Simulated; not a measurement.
Exchange energies: the exact (Fock) value of the Kohn-Sham orbitals and density-functional approximations, as 100 (|E| - |E exact|)/|E exact|, negative where the magnitude is too small. Species: Rn3+ [Hg] 6p3; C5+ 1s1; Lr+ [Rn] 5f14 7s2; Ir4+ [Xe] 4f14 5d5; Nb31+ [Ne]. Calculated with a radial shooting solver on a logarithmic mesh with Libxc functionals: non-relativistic Kohn-Sham, LDA (Slater exchange, Perdew-Wang correlation), spin-polarised, spherical densities, point nucleus. Every spin shell is full or empty, so the densities are truly spherical. Functionals are evaluated on that one density, not self-consistently.

functional           Rn3+       C5+       Lr+      Ir4+     Nb31+
exact (hartree)  -386.440  -1.85827  -519.504  -322.571  -66.4144
LDA                 -3.71    -14.20     -3.35     -3.83     -8.16
PBE                 -0.37     -2.04     -0.29     -0.30     -1.02
RPBE                -0.26     -0.36     -0.20     -0.17     -0.42
SOGGA               -1.78     -6.52     -1.59     -1.79     -3.86
TPSS                -0.47     +0.03     -0.45     -0.37     -0.16
revTPSS             -0.93     +0.02     -0.85     -0.86     -0.89
Tao-Mo              -0.86     +0.04     -0.79     -0.79     -0.67
MVS                 +0.04     +0.03     +0.04     +0.11     -0.31

Timing: 5 timed runs behind this took 0.05 to 0.39 s of wall time each (median 0.29 s), on one thread (processor not recorded).
